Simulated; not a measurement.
CH$_{3}$ClSZn (`C[S][Zn][Cl]`), 7 atoms. Total charge 0; spin multiplicity 1. For Zn the d shell is correlated and the shells below it are frozen. Scalar relativity is left out up to krypton. All runs use 4 threads of a server CPU on a shared host. Correlated methods freeze the cores.

Task: How many basis functions does each run have, and how long does it take? RKS PBE0-D4/def2-SVP energy; RHF-CCSD(T) with 3s3p of Cu, Zn/def2-SVP energy; RKS PBE-QIDH (frozen core with 3s3p of Cu, Zn)/def2-TZVPP energy; direct RPA on PBE orbitals with 3s3p of Cu, Zn/def2-TZVPP energy; RKS PBE0-D4/def2-TZVP relaxation (10 steps); RKS B2PLYP (frozen core with 3s3p of Cu, Zn)/def2-TZVPP energy; RKS ωB97M-V/def2-TZVPP energy and forces; RKS ωB97M-V/def2-SVP energy; RHF-CCSD(T) with 3s3p of Cu, Zn/def2-TZVPP energy; RKS ωB97X-V/def2-TZVPP energy; RKS PBE0-D4/def2-TZVP frequencies; RKS PBE0-D4/def2-QZVPP energy. (Estimate.)

Result: the program gave: Other jobs shared the machine, so times are rough.

```csv
level,job,functions,wall time,peak host memory (GiB)
RKS PBE0-D4/def2-SVP,energy,96,0.6 s,0.21
"RHF-CCSD(T) with 3s3p of Cu, Zn/def2-SVP",energy,96,2 s,0.33
RKS ωB97M-V/def2-SVP,energy,96,2.1 s,0.32
"direct RPA on PBE orbitals with 3s3p of Cu, Zn/def2-TZVPP",energy,221,2.3 s,0.45
"RKS PBE-QIDH (frozen core with 3s3p of Cu, Zn)/def2-TZVPP",energy,221,2.9 s,0.56
"RKS B2PLYP (frozen core with 3s3p of Cu, Zn)/def2-TZVPP",energy,221,2.9 s,0.55
RKS PBE0-D4/def2-QZVPP,energy,387,4.5 s,1.5
RKS ωB97X-V/def2-TZVPP,energy,221,5.5 s,0.75
RKS ωB97M-V/def2-TZVPP,energy and forces,221,6 s,0.85
RKS PBE0-D4/def2-TZVP,relaxation (10 steps),171,20 s,0.51
"RHF-CCSD(T) with 3s3p of Cu, Zn/def2-TZVPP",energy,221,27 s,3.5
RKS PBE0-D4/def2-TZVP,frequencies,171,54 s,0.53
```

Hardware used for the timed runs behind this: 4 threads of Intel Xeon 6975P-C. The machines were shared, and the program was a development build.
